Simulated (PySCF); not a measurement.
# Ionisation energy of At by level of theory

At [Xe] 4f14 5d10 6s2 6p5 (2P) → At⁺ [Xe] 4f14 5d10 6s2 6p4 (3P), as a difference of total energies. All numbers are calculated (PySCF 2.14, scalar relativity through the core potential, in aug-cc-pVQZ-PP with one added diffuse shell each of s, p, d, f, g type with ECP60MDF (8s8p6d4f3g, 117 functions)). Correlated levels: valence: 5s2 5p6 5d10 frozen. The calculations carry no spin-orbit coupling.

| method | ionisation energy (eV) |
| --- | --- |
| UHF | 8.973 |
| LDA | 10.260 |
| PBE | 9.949 |
| PBE0 | 9.960 |
| r2SCAN | 9.925 |
| r2SCANh | 9.935 |
| TPSSh | 9.956 |
| M06-2X | 9.726 |
| MP2 (valence) | 9.792 |
| SCS-MP2 (valence) | 9.813 |

How much does correlation contribute at MP2 (valence)?

9.792 − (8.973) = 0.819 eV, measured against UHF.

Spin-orbit coupling is strong in these open shells (close to jj coupling). The scalar numbers leave it out and a first-order estimate fails, so it can dominate the gap to the real levels.

Errors of the correlated levels include the incompleteness of this basis and the frozen core.

For comparison: 9.318 eV (measured; NIST Atomic Spectra Database, ionization energies).
